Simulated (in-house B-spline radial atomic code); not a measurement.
The outermost shell (largest non-relativistic mean radius) with and without relativity; Dirac values are averaged over j. Computed with an all-electron radial atomic-structure program (B-spline basis): non-relativistic Hartree-Fock and Dirac-Hartree-Fock, averages of the configuration (point nuclei without relativity, finite nuclei with it).

For ions that NIST doesn't list, the configuration is carried over from the isoelectronic series.

```json
{"ion": "Al2+", "configuration": "[Ne] 3s1", "outermost shell": "3s", "radius non-relativistic (bohr)": "2.2362", "radius Dirac (bohr)": "2.2321", "radius change (%)": "-0.18522", "level non-relativistic (eV)": "-28.056", "level Dirac (eV)": "-28.107", "spin-orbit splitting (eV)": "-"}
{"ion": "Ar2+", "configuration": "[Ne] 3s2 3p4", "outermost shell": "3p", "radius non-relativistic (bohr)": "1.4753", "radius Dirac (bohr)": "1.4741", "radius change (%)": "-0.076256", "level non-relativistic (eV)": "-42.179", "level Dirac (eV)": "-42.176", "spin-orbit splitting (eV)": "0.23041"}
{"ion": "Ca2+", "configuration": "[Ne] 3s2 3p6", "outermost shell": "3p", "radius non-relativistic (bohr)": "1.2643", "radius Dirac (bohr)": "1.2629", "radius change (%)": "-0.11429", "level non-relativistic (eV)": "-51.071", "level Dirac (eV)": "-51.076", "spin-orbit splitting (eV)": "0.42198"}
{"ion": "Cr2+", "configuration": "[Ar] 3d4", "outermost shell": "3d", "radius non-relativistic (bohr)": "1.1989", "radius Dirac (bohr)": "1.2046", "radius change (%)": "0.4716", "level non-relativistic (eV)": "-30.989", "level Dirac (eV)": "-30.785", "spin-orbit splitting (eV)": "0.08841"}
{"ion": "Fe2+", "configuration": "[Ar] 3d6", "outermost shell": "3d", "radius non-relativistic (bohr)": "1.0551", "radius Dirac (bohr)": "1.0599", "radius change (%)": "0.45814", "level non-relativistic (eV)": "-34.760", "level Dirac (eV)": "-34.516", "spin-orbit splitting (eV)": "0.16335"}
{"ion": "Mo2+", "configuration": "[Kr] 4d4", "outermost shell": "4d", "radius non-relativistic (bohr)": "1.6981", "radius Dirac (bohr)": "1.7159", "radius change (%)": "1.0511", "level non-relativistic (eV)": "-26.623", "level Dirac (eV)": "-26.217", "spin-orbit splitting (eV)": "0.22923"}
{"ion": "Xe2+", "configuration": "[Kr] 4d10 5s2 5p4", "outermost shell": "5p", "radius non-relativistic (bohr)": "2.1285", "radius Dirac (bohr)": "2.1041", "radius change (%)": "-1.1469", "level non-relativistic (eV)": "-31.127", "level Dirac (eV)": "-31.321", "spin-orbit splitting (eV)": "1.6035"}
{"ion": "Lu2+", "configuration": "[Xe] 4f14 6s1", "outermost shell": "6s", "radius non-relativistic (bohr)": "3.4048", "radius Dirac (bohr)": "3.1905", "radius change (%)": "-6.2938", "level non-relativistic (eV)": "-18.737", "level Dirac (eV)": "-20.011", "spin-orbit splitting (eV)": "-"}
{"ion": "Hf2+", "configuration": "[Xe] 4f14 5d2", "outermost shell": "5d", "radius non-relativistic (bohr)": "2.0615", "radius Dirac (bohr)": "2.1161", "radius change (%)": "2.6512", "level non-relativistic (eV)": "-22.008", "level Dirac (eV)": "-21.152", "spin-orbit splitting (eV)": "0.40899"}
{"ion": "Bh2+", "configuration": "[Rn] 5f14 6d4 7s1", "outermost shell": "7s", "radius non-relativistic (bohr)": "3.2766", "radius Dirac (bohr)": "2.6455", "radius change (%)": "-19.261", "level non-relativistic (eV)": "-19.782", "level Dirac (eV)": "-25.539", "spin-orbit splitting (eV)": "-"}
{"ion": "Mc2+", "configuration": "[Rn] 5f14 6d10 7s2 7p1", "outermost shell": "7p", "radius non-relativistic (bohr)": "3.0162", "radius Dirac (bohr)": "2.7796", "radius change (%)": "-7.8443", "level non-relativistic (eV)": "-20.965", "level Dirac (eV)": "-22.612", "spin-orbit splitting (eV)": "7.4336"}
```

Run times: 22 timed runs behind this took 0.03 to 2.4 s of wall time each (median 0.49 s), on one thread (processor not recorded).
